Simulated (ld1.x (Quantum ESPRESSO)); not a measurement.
## Transferability test, PAW potential for Ru (Z = 44)

| Property | Result |
| --- | --- |
| Element | ruthenium (Ru) |
| Generator | ld1.x (Quantum ESPRESSO) 7.5 |
| Type | PAW |
| Functional | LDA (PZ) |
| Relativity | scalar-relativistic |
| Frozen core | [Ar] 3d10 4s2 |
| Valence charge | 14 |
| Reference configuration | 4p6 4d7 5s1 5p0 |
| Partial waves | 5s (bound): rcut 2.55, rcutus 3.45 bohr; 5s channel at 2.7 Ry: rcut 2.55, rcutus 3.45 bohr; 4p (bound): rcut 1.50, rcutus 1.70 bohr; 5p (bound, empty): rcut 1.50, rcutus 1.70 bohr; 4d (bound): rcut 1.80, rcutus 2.00 bohr; 4d channel at 2.9 Ry: rcut 1.80, rcutus 2.00 bohr |
| Local potential | all-electron potential smoothed inside 2.95 bohr (lloc = -1) |
| Core correction | Bessel-smoothed model core inside 1.40 bohr |
| Augmentation charge | PSQ, inside the norm-conserving radii |

Energies are relative to the spin-unpolarised reference configuration 4p6 4d7 5s1 5p0; without spin polarisation the order of configurations can differ from experiment. Not all tests gave a result: test run stopped at test 6 of 9 (negative rho), 2 before it not solved. Left out of the table: 4p6 4d6 5s0 5p0 (solver errors, printed error -1304 eV); 4p6 4d5 5s0 5p0 (solver errors, printed error -1144 eV). The frozen-core shift is the all-electron ΔE with the core orbitals held at their reference shape minus the fully relaxed ΔE.

| valence configuration | charge | ΔE all-electron (eV) | error AE − PS (meV) | frozen-core shift (meV) |
| --- | --- | --- | --- | --- |
| 4p6 4d7 5s0 5p0 | +1 | 7.613 | -1.9 | +2.0 |
| 4p6 4d7.5 5s0.5 5p0 | 0 | -0.281 | -1.5 | +2.1 |
| 4p6 4d7 5s0.5 5p0 | +0.5 | 3.016 | -0.4 | +0.8 |

Time and hardware: the run behind this took 2.2 s of wall time on one thread (processor not recorded).
